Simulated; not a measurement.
`N[SiH2]C=S` + H–F → `F[SiH2]C=S` + NH₃  (ligand exchange at the Si–N bond)

Calculated with an electronic-structure code (gas phase, PBE0-D4/def2-TZVP geometries, no zero-point term in ΔE). CCSD(T)/CBS is the MP2 limit (def2-TZVPP, def2-QZVPP) plus CCSD(T) − MP2 in def2-TZVPP, frozen cores. This one scheme is used for every species. DFT in def2-TZVPP. B3LYP here is the variant with VWN-RPA as its local correlation; programs differ in this. HSE06 is defined as in plane-wave codes. One conformer a species, not always the lowest.

`N[SiH2]C=S`:

Cartesian coordinates in Å:
```
N 1.470 -0.133 -0.139
Si -0.092 -0.665 0.270
C -1.251 0.796 0.002
S -0.789 2.194 -0.653
H 1.549 0.752 -0.619
H 2.249 -0.745 -0.303
H -0.623 -1.793 -0.553
H -0.216 -1.089 1.693
H -2.297 0.682 0.302
```

H–F:

Cartesian coordinates in Å:
```
F 0.205 -0.204 -0.358
H -0.205 0.204 0.358
```

`F[SiH2]C=S`:

Cartesian coordinates in Å:
```
F 0.291 1.149 1.671
Si -0.456 0.257 0.571
C 0.750 -0.300 -0.748
S 0.131 -1.207 -1.927
H -1.017 -0.937 1.241
H -1.510 1.081 -0.061
H 1.812 -0.043 -0.746
```

NH₃:

Z-matrix (Å, degrees):
```
N
H 1 1.013
H 1 1.013 2 107.1
H 1 1.013 2 107.1 3 -114.5
```

```json
{"level": "LDA (SPW92)", "ΔE (kJ/mol)": "-68.8", "difference from CCSD(T)/CBS": "11.7"}
{"level": "PBE-D4", "ΔE (kJ/mol)": "-76.2", "difference from CCSD(T)/CBS": "4.3"}
{"level": "BLYP-D4", "ΔE (kJ/mol)": "-82.6", "difference from CCSD(T)/CBS": "-2.1"}
{"level": "r2SCAN-D4", "ΔE (kJ/mol)": "-83.4", "difference from CCSD(T)/CBS": "-2.9"}
{"level": "B97M-V", "ΔE (kJ/mol)": "-87.2", "difference from CCSD(T)/CBS": "-6.7"}
{"level": "B3LYP-D4", "ΔE (kJ/mol)": "-82.2", "difference from CCSD(T)/CBS": "-1.7"}
{"level": "r2SCANh-D4", "ΔE (kJ/mol)": "-82.3", "difference from CCSD(T)/CBS": "-1.8"}
{"level": "r2SCAN0-D4", "ΔE (kJ/mol)": "-80.7", "difference from CCSD(T)/CBS": "-0.2"}
{"level": "BHLYP-D4", "ΔE (kJ/mol)": "-83.9", "difference from CCSD(T)/CBS": "-3.4"}
{"level": "CAM-B3LYP-D4", "ΔE (kJ/mol)": "-84.3", "difference from CCSD(T)/CBS": "-3.8"}
{"level": "ωB97X-V", "ΔE (kJ/mol)": "-83.1", "difference from CCSD(T)/CBS": "-2.6"}
{"level": "ωB97M-V", "ΔE (kJ/mol)": "-82.5", "difference from CCSD(T)/CBS": "-2.0"}
{"level": "PBE-QIDH", "ΔE (kJ/mol)": "-78.8", "difference from CCSD(T)/CBS": "1.7"}
{"level": "PBE", "ΔE (kJ/mol)": "-80.9", "difference from CCSD(T)/CBS": "-0.4"}
{"level": "revPBE", "ΔE (kJ/mol)": "-84.9", "difference from CCSD(T)/CBS": "-4.4"}
{"level": "BLYP", "ΔE (kJ/mol)": "-92.7", "difference from CCSD(T)/CBS": "-12.2"}
{"level": "r2SCAN", "ΔE (kJ/mol)": "-84.6", "difference from CCSD(T)/CBS": "-4.1"}
{"level": "PBE0", "ΔE (kJ/mol)": "-79.3", "difference from CCSD(T)/CBS": "1.2"}
{"level": "B3LYP", "ΔE (kJ/mol)": "-89.8", "difference from CCSD(T)/CBS": "-9.3"}
{"level": "r2SCANh", "ΔE (kJ/mol)": "-83.6", "difference from CCSD(T)/CBS": "-3.1"}
{"level": "r2SCAN0", "ΔE (kJ/mol)": "-82.1", "difference from CCSD(T)/CBS": "-1.6"}
{"level": "HSE06", "ΔE (kJ/mol)": "-78.9", "difference from CCSD(T)/CBS": "1.6"}
{"level": "BHLYP", "ΔE (kJ/mol)": "-89.7", "difference from CCSD(T)/CBS": "-9.2"}
{"level": "CAM-B3LYP", "ΔE (kJ/mol)": "-88.5", "difference from CCSD(T)/CBS": "-8.0"}
{"level": "LC-ωPBE", "ΔE (kJ/mol)": "-80.4", "difference from CCSD(T)/CBS": "0.1"}
{"level": "RPA@PBE/def2-TZVPP", "ΔE (kJ/mol)": "-87.1", "difference from CCSD(T)/CBS": "-6.6"}
{"level": "HF/def2-SVP", "ΔE (kJ/mol)": "-86.5", "difference from CCSD(T)/CBS": "-6.0"}
{"level": "MP2/def2-SVP", "ΔE (kJ/mol)": "-81.1", "difference from CCSD(T)/CBS": "-0.6"}
{"level": "CCSD/def2-SVP", "ΔE (kJ/mol)": "-83.2", "difference from CCSD(T)/CBS": "-2.7"}
{"level": "CCSD(T)/def2-SVP", "ΔE (kJ/mol)": "-82.5", "difference from CCSD(T)/CBS": "-2.0"}
{"level": "HF/def2-TZVPP", "ΔE (kJ/mol)": "-95.0", "difference from CCSD(T)/CBS": "-14.5"}
{"level": "MP2/def2-TZVPP", "ΔE (kJ/mol)": "-80.4", "difference from CCSD(T)/CBS": "0.1"}
{"level": "SCS-MP2/def2-TZVPP", "ΔE (kJ/mol)": "-85.8", "difference from CCSD(T)/CBS": "-5.3"}
{"level": "CCSD/def2-TZVPP", "ΔE (kJ/mol)": "-84.2", "difference from CCSD(T)/CBS": "-3.7"}
{"level": "CCSD(T)/def2-TZVPP", "ΔE (kJ/mol)": "-82.6", "difference from CCSD(T)/CBS": "-2.1"}
{"level": "MP2/def2-QZVPP", "ΔE (kJ/mol)": "-79.7", "difference from CCSD(T)/CBS": "0.8"}
{"level": "SCS-MP2/def2-QZVPP", "ΔE (kJ/mol)": "-85.0", "difference from CCSD(T)/CBS": "-4.5"}
{"level": "HF/CBS(def2)", "ΔE (kJ/mol)": "-96.6", "difference from CCSD(T)/CBS": "-16.1"}
{"level": "MP2/CBS(def2)", "ΔE (kJ/mol)": "-78.3", "difference from CCSD(T)/CBS": "2.2"}
{"level": "CCSD/CBS(def2)", "ΔE (kJ/mol)": "-82.1", "difference from CCSD(T)/CBS": "-1.6"}
{"level": "CCSD(T)/CBS", "ΔE (kJ/mol)": "-80.5", "difference from CCSD(T)/CBS": "0"}
```

Largest T1 diagnostic among the species: 0.015.

In def2-TZVPP, CCSD(T) changes the Hartree–Fock value by +12.5 kJ/mol (the triples alone add +1.7 kJ/mol) and MP2 changes it by +14.6 kJ/mol. Leaving LDA and LC-ωPBE aside and taking each functional with its dispersion term where it has one, the values, not all of them listed here, spread over 15.2 kJ/mol, from B2PLYP to revPBE-D4. LDA lies +12.1 kJ/mol from PBE without D4. The D4 term adds +7.6 kJ/mol with B3LYP and +4.1 kJ/mol with PBE0; it sums over pairs of atoms, weighted by their polarisabilities, and B3LYP, whose exchange is more repulsive, gets the larger term.

CCSD(T)/CBS has its own doubt, a few kJ/mol and more with outer-core shells, so smaller differences from it don't rank the levels.

Wall-clock times of runs on species here (2 to 9 atoms): BLYP-D4/def2-TZVPP single point (4 runs), 0.15 to 2.7 s each; PBE-D4/def2-TZVPP single point (4 runs), 0.2 to 3.3 s each; LC-wPBE/def2-TZVPP single point (3 runs), 0.75 to 3.5 s each; r2SCAN-D4/def2-TZVPP single point (4 runs), 0.5 to 6 s each; wB97M-V/def2-TZVPP single point (4 runs), 0.55 to 15 s each; PBE0-D4/def2-TZVP vibrational analysis (4 runs), 1.2 s to 2.4 min each. They ran on 2 threads of AMD EPYC 7R13 or Arm Neoverse V1 (where recorded). Some hosts were shared with other jobs. The program was a development build.
